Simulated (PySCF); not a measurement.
# C₆ coefficients of unlike pairs at PBE0

Calculated with PySCF 2.14 from the dipole response of each species, C₆(A,B) = (3/π) ∫ α_A(iu) α_B(iu) du, in atomic units, from isotropic polarisabilities. For ions this is the dispersion term alone; charge-induced terms of lower order in 1/R come first.

```json
{"species": "Ga", "configuration": "[Ar] 3d10 4s2 4p1 (2P)", "basis": "aug-cc-pVDZ-PP with ECP10MDF (5s4p3d)", "relativity": "core potential", "α (bohr³)": "58.16", "C₆ (like pair)": "487.8"}
{"species": "F⁻", "configuration": "[Ne] (1S)", "basis": "aug-cc-pVQZ with one added diffuse shell each of s, p, d, f, g type (7s6p5d4f3g)", "relativity": "none", "α (bohr³)": "18.35", "C₆ (like pair)": "76.56"}
{"species": "At³⁺", "configuration": "[Xe] 4f14 5d10 6s2 6p2 (3P)", "basis": "def2-QZVPPD with the def2 core potential (60 electrons) (8s7p5d4f1g)", "relativity": "core potential", "α (bohr³)": "11.26", "C₆ (like pair)": "78.07"}
{"species": "Pb", "configuration": "[Xe] 4f14 5d10 6s2 6p2 (3P)", "basis": "aug-cc-pVQZ-PP with one added diffuse shell each of s, p, d, f, g type with ECP60MDF (8s8p6d4f3g)", "relativity": "core potential", "α (bohr³)": "65.46", "C₆ (like pair)": "760.2"}
```

Estimate C₆ for At³⁺ with Ga.

The integral gives 158.4. The combination rule 2 C_A C_B / (C_A α_B/α_A + C_B α_A/α_B) gives 153.0 and the geometric mean 195.1.

No spin-orbit coupling is included, so At³⁺, Pb, close to jj coupling, stand for model states.

The other pairs:

| pair | C₆ |
| --- | --- |
| At³⁺, F⁻ | 72.27 |
| F⁻, Ga | 186.6 |
| Pb, F⁻ | 239.3 |
| Pb, At³⁺ | 215.6 |
| Pb, Ga | 602.9 |
